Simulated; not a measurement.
Program: an electronic-structure code. Geometries: PBE0-D4/def2-TZVP. ΔE: electronic, gas phase. CBS: MP2 limit from def2 TZ/QZ plus the TZ coupled-cluster correction, frozen cores. This one scheme is used for every species. Functionals use def2-TZVPP. For Se outer-core shells are correlated without core-valence functions, which leaves a few kJ/mol of doubt a bond. Scalar relativity is left out up to krypton. One conformer a species, not always the lowest.

`[SiH3]N[SiH2][SeH]` + `C#CN` → `C#CN[SiH3]` + `N[SiH2][SeH]`  (ligand exchange at the Si–N bond)

```
        level  ΔE (eV)
       B2PLYP     0.01
HF/def2-TZVPP     0.01
```

Task: What does CCSD(T)/CBS give? (Estimate.)

Result: The calculation gave: +0.04 eV. The listed levels differ from it by -0.03, -0.03 eV.

Largest T1 diagnostic among the species: 0.012.

The D4 term adds +0.05 eV with B3LYP and +0.03 eV with PBE0; it sums over pairs of atoms, weighted by their polarisabilities, and B3LYP, whose exchange is more repulsive, gets the larger term.

B3LYP here is the variant with VWN-RPA as its local correlation; programs differ in this.

CCSD(T)/CBS has its own doubt, a few kJ/mol and more with outer-core shells, so smaller differences from it don't rank the levels.

Wall-clock times of runs on species here (6 to 11 atoms): PBE0-D4/def2-TZVPP single point (4 runs), 0.6 to 4 s each on 2 to 4 threads; PBE0-D4/def2-TZVP vibrational analysis (3 runs), 15 s to 2 min each on 2 threads. They ran on various AMD EPYC and Arm Neoverse processors (where recorded). Some hosts were shared with other jobs. The program was a development build.
